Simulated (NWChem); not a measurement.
BH₂OF₃; SMILES of its parts FB(F)F.O

```xyz
7

B     -0.0034     0.2596     0.0604
F      1.1246     0.2334     0.8084
F     -1.1690     0.2251     0.7474
F      0.0246     1.0205    -1.0391
O      0.0168    -1.3739    -0.5713
H     -0.7467    -1.8211    -0.1780
H      0.8071    -1.7960    -0.2041
```
Atoms are numbered in this order, from 1.

Program: NWChem. Geometry: optimised at PBE0/def2-SVP. Ions are spin-unrestricted doublets at the neutral geometry; other ion states weren't tried.

Order these by “ΔSCF minus −ε(HOMO) (eV)”, lowest first: M06-2X/def2-SVP; B3LYP/def2-SVP; Hartree-Fock/def2-SVP; PBE/def2-SVP.

Hartree-Fock/def2-SVP (-2.34), M06-2X/def2-SVP (1.72), B3LYP/def2-SVP (3.28), PBE/def2-SVP (4.22)
